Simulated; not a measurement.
Reading a saddle point

A first-order saddle point of CH8BNO2, closed shell, PBE0-D4/def2-TZVP, with one imaginary mode of 1508i cm⁻¹:

```
13
angstrom
B 0.0242 -0.6258 -0.0401
N 1.4936 -0.0962 -0.2547
O -0.4146 -1.2663 -1.1961
O -0.2724 -1.2343 1.1896
H 0.5898 0.7933 -0.1519
C -0.7772 1.1469 0.0357
H 1.8872 -0.3071 -1.1611
H 2.1485 -0.2666 0.4940
H -1.2316 -1.7426 -1.0381
H -0.2287 -0.6446 1.9419
H -0.6737 1.7493 0.9453
H -1.7620 0.6792 0.0682
H -0.7830 1.8147 -0.8326
```

Program: an electronic-structure code. Basis: def2-TZVPP and def2-QZVPP. Cores are frozen in the correlated methods. Extrapolation: Hartree–Fock as exp(−7.88 √X), correlation as X^−2.97.

(1) Which contacts change along the imaginary mode, and what lies on either side? (A judgement: the text doesn't fix the answer.)

(2) Which side is lower, and how far does the saddle lie above each? (An estimate is asked for; the value comes from the calculation.)

T1 diagnostic: at most 0.011.

Results:

(1) The calculation gives: The step is BNH₄O₂ ([NH2][B]([OH])[OH]) + CH₄ → CH₅BO₂ ([CH3][B]([OH])[OH]) + NH₃ (still joined by a long B–N bond), with the molecules in contact on both sides. Shortening one way: B1–C6, N2–H5; lengthening the same way: B1–N2, H5–C6.
```json
{"pair": "B1–C6", "one side (Å)": "4.04", "saddle (Å)": "1.95", "other side (Å)": "1.61"}
{"pair": "N2–H5", "one side (Å)": "3.18", "saddle (Å)": "1.27", "other side (Å)": "1.01"}
{"pair": "B1–N2", "one side (Å)": "1.41", "saddle (Å)": "1.58", "other side (Å)": "1.74"}
{"pair": "H5–C6", "one side (Å)": "1.09", "saddle (Å)": "1.42", "other side (Å)": "2.83"}
```

(2) The calculation gives: The side with B1–N2, H5–C6 short is lower by 88.4 kJ/mol; the saddle lies 279.6 kJ/mol above it and 191.2 kJ/mol above the other (CCSD(T) at an estimated basis limit (MP2 extrapolated from triple and quadruple zeta, plus CCSD(T) − MP2 in triple zeta); electronic energies).

Labels in which every atom is bracketed show which atoms are joined, not bond orders.

For scale, one of the runs: CCSD(T)/def2-TZVPP, 267 basis functions, launched by `dft run in.yaml --threads 8 --pin off --events-out ev --progress --plain --max-ram 19148MiB`. The run took 2 min on 8 CPU threads of a Oxide Virtual Turin-like (shared host), with 7.4 GiB of host memory at its peak.
